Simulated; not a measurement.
An input meant for Mg4H3 (charge 0, doublet).

```yaml
crystal:
  periodic: [false, false, false]
  atoms:
    - {symbol: Mg, position_ang: [-1.360473, 1.146437, -0.236491]}
    - {symbol: Mg, position_ang: [0.962409, -1.472542, 0.354240]}
    - {symbol: Mg, position_ang: [1.431277, 1.512631, 1.076519]}
    - {symbol: Mg, position_ang: [1.191923, 0.625860, -1.912668]}
    - {symbol: H, position_ang: [-2.957457, 1.767720, -0.301472]}
    - {symbol: H, position_ang: [-0.614227, -0.494033, 0.226221]}
    - {symbol: H, position_ang: [1.346558, -3.086083, 0.793651]}
basis:
  gaussian: {orbitals: def2-mTZVPP}
total_charge: -2
magnetization: {spin_polarized: true, initial_magnetization: 1}
hamiltonian: {xc: {name: wPBEh}}
scf: {omitted_lower_state_checks: [starts]}
output: {forces: true}
```

```sh
$ dft run in.yaml --threads 4 --pin off --events-out ev --progress --plain --max-ram 3916MiB
```

It prints (some lines left out):

```
Functional definition: wPBEh
733 factors; integrals over basis functions are off by at most 1.0e-3 eV
66 factors; integrals over basis functions are off by at most 1.0e-6 eV
mean field evaluation 1: about -21809.0557 eV, gradient 1.2e1 eV
mean field evaluation 2: about -21809.0244 eV, gradient 1.2e1 eV
mean field evaluation 4: about -21810.5363 eV, gradient 4.2e-1 eV
mean field evaluation 8: about -21810.5052 eV, gradient 1.4e-2 eV
mean field evaluation 16: about -21810.5049 eV, gradient 3.9e-5 eV
mean field -21810.50492935 eV, -801.5212724625 hartree, gradient 2.1e-5 eV, S^2 0.752537; 0 other end points of the search recorded, 0 dependent functions left out
reference -21810.50497402 eV, -801.5212741038 hartree; 27, 26 occupied and 44, 45 virtual orbitals, 733 factors
Total energy: -21810.50497402 eV, -801.5212741038 hartree
Atom 0 at    -1.360473     1.146437    -0.236491 Å, force     1.452332     0.557947    -0.270801 eV/Å
Atom 1 at     0.962409    -1.472542     0.354240 Å, force     0.810359     1.276734    -0.432442 eV/Å
Atom 2 at     1.431277     1.512631     1.076519 Å, force    -0.354813    -0.501537    -0.827406 eV/Å
Atom 3 at     1.191923     0.625860    -1.912668 Å, force    -0.194987     0.047046     0.974390 eV/Å
Atom 4 at    -2.957457     1.767720    -0.301472 Å, force    -0.876312     0.086644     0.040094 eV/Å
Atom 5 at    -0.614227    -0.494033     0.226221 Å, force    -0.783702    -0.631267     0.268436 eV/Å
Atom 6 at     1.346558    -3.086083     0.793651 Å, force    -0.052876    -0.835566     0.247729 eV/Å
Dipole moment:    -0.164899    -0.131930     0.058644 e Å
Checks for a lower state left out: starts
```

In this input the charge is far from what the species holds (-2 typed, 0 meant). The calculation finished and met its thresholds. The result belongs to that input, not to the species as meant.

A multiply charged anion in the gas phase is held together partly by the finite basis. The highest occupied level of an anion often lies above zero with these methods, and sets without diffuse functions describe the outer electron poorly.

Cost: the calculation behind this (7 atoms in its input) took 1.9 s of wall time on 4 threads of Arm Neoverse V2. The host was shared, and the program was a development build.
